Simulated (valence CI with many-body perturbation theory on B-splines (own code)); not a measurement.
## E1 transitions of Og¹⁰⁵⁺

Method: configuration interaction combined with many-body perturbation theory (CI+MBPT): three valence electrons over a frozen Dirac-Fock core [Ne], a basis of 11 s, 11 p, 10 d, 8 f, 5 g, 2 h functions for each j, with the one-electron correlation potential Σ1 (screened to all orders), the two-electron term Σ2, the three-electron term Σ3, Breit, model QED; selected single and double excitations, second order for the rest, scaled by the run's own slope (own B-spline code, finite nucleus).

No measured spectrum was set against this ion. As an estimate, large intervals hold to a few tenths of a per cent, small ones and those within an open d or f shell to about a per cent. The start configuration was taken from a lighter ion of the sequence.

Lines 1 to 50 of 545 in falling wavelength, among levels below 15080 eV, chosen from the strongest by gf and those to the six lowest levels. Wavelengths and rates use the calculated energies. Electric multipoles are in the length gauge, E1 and E2 with the static RPA response of the core. Weak lines are less certain than strong ones. Lines between different terms over intervals too small for the method are left out, as are lines whose strength nearly cancels.

Levels are named by their leading jj configuration (3d3/2^4 stands for four electrons in 3d with j = 3/2), which in mixed levels can hold well under half, so a name can repeat and another be missing. Letters in brackets count levels of one name in rising energy.

```
λ vac (nm)                          Upper                       Lower   A (s⁻¹)  log gf  Branch %
     5.889         (3s 3p1/2 4f7/2) J=5/2      (3s 3p1/2 4d5/2) J=3/2  6.65e+10   -0.68       0.0
     5.838         (3s 3p1/2 4f7/2) J=9/2      (3s 3p1/2 4d5/2) J=7/2  1.00e+11   -0.29       0.0
     5.833             (3s^2 4f7/2) J=7/2          (3s^2 4d5/2) J=5/2  8.00e+10   -0.49       0.0
     5.821          (3p1/2^2 4f7/2) J=7/2       (3p1/2^2 4d5/2) J=5/2  1.04e+11   -0.37       0.0
     5.788     (3s 3p1/2 4f7/2) J=7/2 [a]  (3s 3p1/2 4d5/2) J=5/2 [a]  9.55e+10   -0.42       0.0
     5.734     (3s 3p1/2 4f7/2) J=7/2 [b]  (3s 3p1/2 4d5/2) J=5/2 [b]  8.79e+10   -0.46       0.0
     4.781     (3s 3p1/2 3p3/2) J=3/2 [a]          (3s^2 3p3/2) J=3/2  3.12e+09   -2.37       0.1
     4.254         (3s 3p1/2 4d5/2) J=7/2          (3s^2 4d5/2) J=5/2  9.16e+10   -0.70       0.0
     4.233         (3s 3p1/2 3p3/2) J=5/2          (3s^2 3p3/2) J=3/2  3.02e+10   -1.31      29.7
     3.837             (3s 3p1/2^2) J=1/2          (3s^2 3p1/2) J=1/2  8.24e+10   -1.44     100.0
     3.808     (3s 3p1/2 3p3/2) J=3/2 [b]          (3s^2 3p3/2) J=3/2  5.29e+10   -1.34       0.1
     3.796          (3p1/2^2 4f5/2) J=5/2      (3s 3p1/2 4f5/2) J=3/2  1.32e+11   -0.77       0.0
     3.715          (3p1/2^2 3p3/2) J=3/2  (3s 3p1/2 3p3/2) J=3/2 [b]  7.74e+10   -1.19       0.1
     3.707          (3p1/2^2 4d5/2) J=5/2      (3s 3p1/2 4d5/2) J=3/2  1.82e+11   -0.65       0.0
     3.667     (3s 3p1/2 3d3/2) J=3/2 [a]      (3s 3p1/2 3p3/2) J=5/2  1.70e+10   -1.86       0.2
     3.620          (3p1/2^2 4f7/2) J=7/2      (3s 3p1/2 4f7/2) J=9/2  1.06e+11   -0.78       0.0
     3.573         (3s 3p1/2 3d3/2) J=5/2  (3s 3p1/2 3p3/2) J=3/2 [b]  1.98e+10   -1.64      10.9
     3.563         (3s 3p1/2 3p3/2) J=1/2          (3s^2 3p3/2) J=3/2  5.77e+10   -1.66       0.0
     3.488  (3p1/2 3p3/2 3d5/2) J=7/2 [a]      (3s 3p3/2 3d5/2) J=9/2  9.01e+10   -0.88       0.0
     3.443          (3p1/2^2 3d5/2) J=5/2      (3s 3p1/2 3d5/2) J=7/2  1.25e+11   -0.87       2.6
     3.383          (3p1/2^2 3p3/2) J=3/2      (3s 3p1/2 3p3/2) J=5/2  1.17e+11   -1.10       0.2
     3.335     (3s 3p1/2 3d3/2) J=3/2 [a]  (3s 3p1/2 3p3/2) J=3/2 [a]  3.06e+10   -1.69       0.4
     3.265         (3s 3p1/2 3d3/2) J=5/2      (3s 3p1/2 3p3/2) J=5/2  2.36e+10   -1.64      13.1
     3.252     (3s 3p1/2 4f5/2) J=5/2 [a]  (3s 3p1/2 4d3/2) J=3/2 [a]  4.93e+11   -0.33       0.0
     3.240         (3s 3p1/2 4f5/2) J=7/2      (3s 3p1/2 4d3/2) J=5/2  4.50e+11   -0.25       0.0
     3.226     (3s 3p1/2 4f5/2) J=5/2 [b]  (3s 3p1/2 4d3/2) J=3/2 [b]  4.27e+11   -0.40       0.0
     3.219          (3p1/2^2 4f5/2) J=5/2       (3p1/2^2 4d3/2) J=3/2  3.84e+11   -0.45       0.0
     3.206             (3s^2 4f5/2) J=5/2          (3s^2 4d3/2) J=3/2  5.59e+11   -0.29       0.0
     3.191         (3s 3p1/2 4f5/2) J=3/2      (3s 3p1/2 4d3/2) J=1/2  4.64e+11   -0.55       0.0
     3.099          (3p1/2^2 3p3/2) J=3/2  (3s 3p1/2 3p3/2) J=3/2 [a]  1.09e+10   -2.20       0.0
     2.895     (3s 3p1/2 3d3/2) J=3/2 [b]  (3s 3p1/2 3p3/2) J=3/2 [b]  2.72e+09   -2.86       0.0
     2.873             (3s^2 3d3/2) J=3/2          (3s^2 3p3/2) J=3/2  1.79e+09   -3.05       0.0
     2.769     (3s 3p1/2 4d5/2) J=5/2 [b]  (3s 3p1/2 4p3/2) J=3/2 [b]  1.11e+12   -0.11       0.1
     2.753     (3s 3p1/2 4d5/2) J=5/2 [a]  (3s 3p1/2 4p3/2) J=3/2 [a]  1.34e+12   -0.04       0.2
     2.747         (3s 3p1/2 4d5/2) J=3/2      (3s 3p1/2 4p3/2) J=1/2  1.13e+12   -0.29       0.1
     2.740             (3s^2 4d5/2) J=5/2          (3s^2 4p3/2) J=3/2  1.43e+12   -0.01       0.2
     2.732         (3s 3p1/2 4d5/2) J=3/2  (3s 3p1/2 4p3/2) J=3/2 [b]  4.22e+11   -0.72       0.0
     2.730         (3s 3p1/2 4d5/2) J=7/2      (3s 3p1/2 4p3/2) J=5/2  1.22e+12    0.04       0.1
     2.725          (3p1/2^2 4d5/2) J=5/2       (3p1/2^2 4p3/2) J=3/2  1.15e+12   -0.12       0.1
     2.721     (3s 3p1/2 4d5/2) J=5/2 [b]      (3s 3p1/2 4p3/2) J=5/2  2.64e+11   -0.75       0.0
     2.689     (3s 3p1/2 3d3/2) J=3/2 [b]      (3s 3p1/2 3p3/2) J=5/2  1.32e+10   -2.24       0.0
     2.623         (3s 3p1/2 3d3/2) J=1/2  (3s 3p1/2 3p3/2) J=3/2 [a]  1.20e+10   -2.61       0.0
     2.507     (3s 3p1/2 3d3/2) J=3/2 [b]  (3s 3p1/2 3p3/2) J=3/2 [a]  3.42e+09   -2.89       0.0
     1.206          (3p1/2 3d5/2^2) J=9/2  (3s 3d3/2 3d5/2) J=7/2 [a]  9.23e+11   -0.70      10.6
     1.194     (3s 3p3/2 3d5/2) J=3/2 [a]          (3s 3p3/2^2) J=3/2  1.73e+12   -0.83       4.4
     1.189             (3s 3d5/2^2) J=5/2  (3s 3p3/2 3d5/2) J=3/2 [b]  1.25e+12   -0.80      11.3
     1.188     (3s 3p1/2 3d5/2) J=5/2 [a]  (3s 3p1/2 3p3/2) J=3/2 [b]  4.93e+09   -3.20       0.1
     1.186             (3s 3d5/2^2) J=9/2  (3s 3p3/2 3d5/2) J=7/2 [b]  9.83e+11   -0.68      10.1
     1.174             (3s 3d5/2^2) J=7/2  (3s 3p3/2 3d5/2) J=5/2 [b]  5.75e+12   -0.02      44.4
     1.162     (3s 3d3/2 3d5/2) J=3/2 [b]  (3s 3p3/2 3d3/2) J=1/2 [b]  1.63e+12   -0.88       0.4
```

(1) How does gf follow from A for the line at 1.188 nm?

Results:

(1) gf = 1.4992 × (2J+1)_upper × A / σ², with σ = 8420983 cm⁻¹ and 2J+1 = 6: gf = 0.000625.

Time and hardware: a run of the calculation behind this took 80 s of wall time on one thread of Arm Neoverse V1. The host was shared with other jobs, which can slow a run.
